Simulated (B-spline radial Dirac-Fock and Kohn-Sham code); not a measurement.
Conversion-electron coefficients: Mc, 67.5 keV

Z = 115 (moscovium), transition energy 67.5 keV. The computed values come from an atomic code on a B-spline grid: a Dirac-Hartree-Slater potential of the neutral atom with a Latter tail (no hole, which puts coefficients of high multipoles low close above an edge), finite nucleus with surface currents. The K shell is not open to conversion at this energy. Subshells that would emit electrons below 1 keV are left out.

| subshell | electron energy (keV) | E1 | M1 | M2 | M3 | M5 |
| --- | --- | --- | --- | --- | --- | --- |
| L1 | 24.83 | 0.0910 | 112 | 1850 | 13500 | 293000 |
| L2 | 25.72 | 0.187 | 23.2 | 138 | 787 | 18500 |
| L3 | 38.48 | 0.150 | 0.183 | 686 | 63300 | 2.05e+07 |
| M1 | 55.95 | 0.0256 | 28.0 | 586 | 7270 | 833000 |
| M2 | 56.43 | 0.0386 | 6.62 | 59.6 | 645 | 72700 |
| M3 | 59.53 | 0.0349 | 0.0534 | 226 | 24100 | 1.65e+07 |
| M4 | 60.33 | 0.00738 | 0.00656 | 5.60 | 368 | 332000 |
| M5 | 60.84 | 0.00757 | 0.00283 | 0.0922 | 504 | 7.53e+06 |
| N1 | 64.13 | 0.00780 | 8.30 | 183 | 2540 | 388000 |
| N2 | 64.38 | 0.0109 | 1.98 | 19.5 | 239 | 36000 |
| N3 | 65.28 | 0.0100 | 0.0162 | 70.4 | 7810 | 6.30e+06 |
| N4 | 65.67 | 0.00236 | 0.00226 | 2.06 | 142 | 148000 |
| N5 | 65.81 | 0.00242 | 0.000961 | 0.0329 | 189 | 3.11e+06 |
| N6 | 66.32 | 9.95e-05 | 3.72e-05 | 0.00107 | 0.928 | 11700 |
| N7 | 66.36 | 0.000112 | 2.83e-05 | 0.000412 | 0.0164 | 48800 |
| total |  | 0.588 | 184 | 3940 | 126000 | 5.98e+07 |

**Question.** For a pure M2 transition, what fraction of decays emits a photon?

**Answer.** 1/(1 + α) = 0.000254 with the total α = 3940; the total includes the outer subshells that are not listed.
